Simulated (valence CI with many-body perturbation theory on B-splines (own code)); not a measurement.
Pa LXXIX in brief

Computed by valence CI with perturbative core correlation (CI+MBPT): three valence electrons over a frozen Dirac-Fock core [Ne], a basis of 11 s, 11 p, 9 d, 7 f, 5 g, 2 h, 1 i functions for each j, with the one-electron correlation potential Σ1, the two-electron term Σ2, the three-electron term Σ3, Breit, model QED; selected CI, second order for the rest (own B-spline code, finite nucleus).

The last digits are not significant, and no measured levels were compared; by estimate large intervals hold to a few tenths of a per cent, small ones and those within an open d or f shell to about a per cent.

Levels are named by their leading jj configuration (3d3/2^4 stands for four electrons in 3d with j = 3/2), which in mixed levels can hold well under half, so a name can repeat and another be missing.

Rates and lifetimes use the calculated energies. Strong lines usually hold to 10 to 20 %, long lifetimes can be off by a factor of two.

(1) What is the ground level?

(2) Among levels below 229.27 Ry, which E1 lines absorb most strongly from the ground level?

(3) How well does LS coupling describe the low levels?

(4) What are the static dipole polarisabilities of the lowest levels?

(5) What is the ionisation energy?

(6) Where does the other parity begin?

Answers

(1) (3s^2 3p1/2) J=1/2, composition 100 % 3s2 3p 2P°, g = 0.635.

(2) to (3s^2 3d3/2) J=3/2 at 0.9478 nm, f = 0.710; to (3s 3p1/2 3p3/2) J=1/2 at 0.9847 nm, f = 0.276; to (3s 3p1/2 3p3/2) J=3/2 at 0.9982 nm, f = 0.101.

(3) Among the lowest 20 levels the leading LS term, summed over configurations, holds 59 % on average. For single configurations the figures are 56 % in LS and 93 % in jj coupling. Terms mix most in the J = 3/2 level at 113.49 Ry, where the leading one holds 35 %.

(4) (3s^2 3p1/2) J=1/2 0.000905 bohr³, of which the core gives 1.69e-05.

(5) 11285 eV; NIST lists 11290 ± 120 eV (theoretical).

(6) At (3s 3p1/2^2) J=1/2, 17.51 Ry.

Cost: the run behind this took 2.7 min on one thread of AMD EPYC 7R43 (Zen 3). The host was shared with other jobs.
